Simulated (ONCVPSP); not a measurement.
# PBE ONCV dataset for Te (Z = 52), scalar-relativistic all-electron reference.

tellurium (Te), optimised norm-conserving Vanderbilt (ONCV), made with ONCVPSP 4.0.1 (PBE, scalar-relativistic). Core [Kr] 4d10, reference 5s2 5p4. Waves: 5s: rc 1.70 bohr, ncon 4, nbas 7, qcut 4 1/bohr, 2 projectors, debl 1.3 Ha; 5p: rc 1.95 bohr, ncon 4, nbas 8, qcut 4.8 1/bohr, 2 projectors, debl 3.2 Ha; d scattering state at 0.43 Ha: rc 2.10 bohr, ncon 3, nbas 6, qcut 4.6 1/bohr, 2 projectors, debl 3.5 Ha. Local part: polynomial inside 1.10 bohr (lpopt 4, dvloc0 0 Ha). Core correction: Teter function fitted to the true core (icmod 2), fcfact 0.4.

Task: Does the generator finish with these settings?

Result: No. ONCVPSP 4.0.1 stopped with "ERROR pspot: first pseudo wave function has node, program will stop": the optimised pseudo-wave of the first projector has a node, so the radial equation cannot be inverted for a potential. It happened in the s channel.

The ONCVPSP run behind this lasted 0.18 s of wall time on one thread (processor not recorded).
